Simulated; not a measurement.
Isolated molecules relaxed with PBE0-D4/def2-TZVP; ΔE leaves out vibrations. CCSD(T)/CBS is the MP2 limit (def2-TZVPP, def2-QZVPP) plus CCSD(T) − MP2 in def2-TZVPP, frozen cores. DFT in def2-TZVPP. B3LYP here is the variant with VWN-RPA as its local correlation; programs differ in this. Elements past krypton have def2 core potentials. For Ge, Te outer-core shells are correlated without core-valence functions, which leaves a few kJ/mol of doubt a bond. Scalar relativity is left out up to krypton. Each species was taken in one conformer, which may not be the lowest.

Reaction (cleavage of the Si–Ge bond): `ClC[SiH2][GeH3]` + H₂Te → `ClC[SiH2][TeH]` + GeH₄

`ClC[SiH2][GeH3]`:

Cartesian coordinates in Å:
```
Cl 1.697 1.676 -0.785
C 0.444 1.604 0.485
Si -0.871 0.333 0.010
Ge 0.132 -1.792 -0.355
H 0.941 1.342 1.420
H 0.024 2.605 0.588
H -1.858 0.256 1.124
H -1.570 0.804 -1.214
H 1.096 -2.117 0.800
H 0.914 -1.827 -1.675
H -0.951 -2.884 -0.398
```

H₂Te:

```xyz
3

Te    0.671    0.388   -0.054
H    -0.406   -0.235   -1.146
H    -0.265   -0.154    1.199
```

`ClC[SiH2][TeH]`:

Cartesian coordinates in Å:
```
Cl -1.746 -1.864 0.690
C -1.048 -0.226 0.530
Si 0.717 -0.384 -0.101
Te 1.771 1.867 -0.331
H -1.678 0.340 -0.156
H -1.083 0.252 1.509
H 1.539 -1.108 0.897
H 0.709 -1.100 -1.398
H 0.818 2.223 -1.640
```

GeH₄:

Z-matrix (Å, degrees):
```
Ge
H 1 1.534
H 1 1.534 2 109.5
H 1 1.534 2 109.5 3 -120.0
H 1 1.534 2 109.5 3 120.0
```

Q: Is it downhill or uphill in electronic energy at CCSD(T)/CBS, and by how much? (An estimate is asked.)

A: The calculation gave: Downhill: ΔE = -49.8 kJ/mol.

Q: What do these levels give: PBE-D4, B3LYP-D4, ωB97X-V, B2PLYP, PBE, r2SCAN, MP2/def2-TZVPP, HF/def2-QZVPP, MP2/def2-QZVPP, HF/CBS(def2), MP2/CBS(def2), CCSD/CBS(def2)? (Estimate.)

A: the program gave: PBE-D4 -44.0, B3LYP-D4 -45.7, ωB97X-V -45.3, B2PLYP -48.7, PBE -44.2, r2SCAN -47.7, MP2/def2-TZVPP -54.2, HF/def2-QZVPP -54.0, MP2/def2-QZVPP -58.0, HF/CBS(def2) -54.2, MP2/CBS(def2) -60.0, CCSD/CBS(def2) -49.3 kJ/mol.

Largest T1 diagnostic among the species: 0.012.

Wall times of runs on species here (3 to 11 atoms): PBE-D4/def2-TZVPP single point (4 runs), 0.3 to 2.9 s each on 2 to 4 threads; B3LYP-D4/def2-TZVPP single point (4 runs), 0.35 to 6.5 s each on 2 to 4 threads; wB97X-V/def2-TZVPP single point (4 runs), 0.75 to 11 s each on 2 to 4 threads; PBE0-D4/def2-TZVP relaxation (4 runs), 1.4 to 36 s each on 2 to 4 threads; CCSD(T)/def2-QZVPP single point (2 runs), 3 to 33 s each on 2 threads; CCSD(T)/def2-TZVPP single point (4 runs), 0.75 s to 3.8 min each on 2 to 4 threads. The processor was Arm Neoverse V1 (where recorded). Some hosts were shared with other jobs. The program was a development build.
